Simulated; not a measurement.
**Redistribution: C3H7I + C2H3Cl → C2H4ClI + C3H6**

Gas-phase species: C3H7I (2-iodopropane) `CC(C)I`, singlet; C2H3Cl `C=CCl`, singlet; C2H4ClI `CC(Cl)I`, singlet; C3H6 (propene) `C=CC`, singlet. The partners trade CH3 for Cl; both sit on C, so the bond types are kept.

Shapes, held fixed at every level: PBE0-D4/def2-TZVP. Programs: an electronic-structure code. The zero-point and thermal change to 298 K, harmonic and unscaled (PBE0-D4/def2-TZVP), is -0.4 kJ/mol.

```
              level                    kind  ΔH(298 K) (kJ/mol)  less CCSD(T)/def2-TZVPP
      HF/def2-TZVPP            Hartree–Fock               +11.4                     -2.0
BHLYP-D4/def2-TZVPP           global hybrid               +10.5                     -2.9
 PBE0-D4/def2-TZVPP           global hybrid               +12.0                     -1.4
 wB97M-V/def2-TZVPP  range-separated hybrid               +11.3                     -2.1
   CCSD(T)/def2-SVP   coupled cluster or CI               +14.8                     +1.4
      CCSD/def2-SVP   coupled cluster or CI               +14.6                     +1.2
    CCSD/def2-TZVPP   coupled cluster or CI               +13.2                     -0.2
 CCSD(T)/def2-TZVPP   coupled cluster or CI               +13.4                      0.0
```

The highest level, CCSD(T)/def2-TZVPP, gives ΔH(298 K) = +13.4 kJ/mol; the levels span +10.5 to +14.8. The column of differences is taken from that level and isn't an error. No measured value is set beside it here. For atoms past krypton def2 sets carry core potentials with scalar relativity. Outer-core shells of I are correlated, in sets that cover them unevenly.

Run times: 24 timed runs behind this (inputs of 6 to 11 atoms) took 0.35 s to 2.6 min of wall time each (median 3.5 s), on 2 to 4 threads of Arm Neoverse V2 or Intel Xeon Platinum 8488C (where recorded). Of these: PBE0-D4/def2-TZVPP single point (4 runs), 0.6 to 2.4 s each; PBE0-D4/def2-TZVP vibrational analysis (4 runs), 15 s to 2 min each. Each time covers all that its run computed. Some hosts were shared with other jobs. The program was a development build.
